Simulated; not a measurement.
Problem. Species: Cf XVII. Configuration: [Hg] 5f2. All-electron calculation, scalar-relativistic Kohn-Sham, PBEsol, spin-polarised, spherical densities, finite nucleus; open shells are filled with parallel spins first (spin-orbit coupling, left out, can overturn this in heavy ions); Fermi nuclear charge, rms radius 5.84 fm (estimated from 0.836 A^(1/3) + 0.57 fm). Program: a radial shooting solver on a logarithmic mesh with Libxc functionals. Some entries of the table are withheld. Estimate them.

orbital,occ.,eigenvalue (eV),r(max) (bohr)
1s down,1,-135761.4,0.007215
1s up,1,-135761.4,0.007215
2s up,1,-26277.91,0.04371
2s down,1,-26277.89,0.04371
2p up,3,-21383.01,0.03807
2p down,3,-21383.00,0.03807
3s up,1,-7004.312,0.1243
3s down,1,-7003.875,0.1243
3p up,3,-5664.973,0.1286
3p down,3,-5664.514,0.1286
3d up,5,-4611.564,0.1055
3d down,5,-4611.197,0.1055
4s up,1,-2078.821,0.2756
4s down,1,-2078.539,0.2756
4p up,3,-1641.647,0.2976
4p down,3,-1641.399,0.2976
4d up,5,-1240.432,0.3000
4d down,5,-1240.151,0.3000
4f up,7,-830.2865,0.2569
4f down,7,-829.8576,0.2570
5s up,1,-708.4023,0.5610
5s down,1,-707.0381,0.5606
5p up,3,-565.8514,(1)
5p down,3,-564.1632,(2)
5d up,5,-424.6459,0.6898
5d down,5,-422.7195,0.6890
6s up,1,-319.7917,1.084
6s down,1,-317.9173,1.085
5f up,2,-286.8732,(3)
5f down,0,-284.8191,(4)

Solution. 
(1) 5p up r(max) (bohr): 0.6243
(2) 5p down r(max) (bohr): 0.6237
(3) 5f up r(max) (bohr): 0.7858
(4) 5f down r(max) (bohr): 0.7846

Run time: the run behind this took 0.29 s of wall time on one thread (processor not recorded).
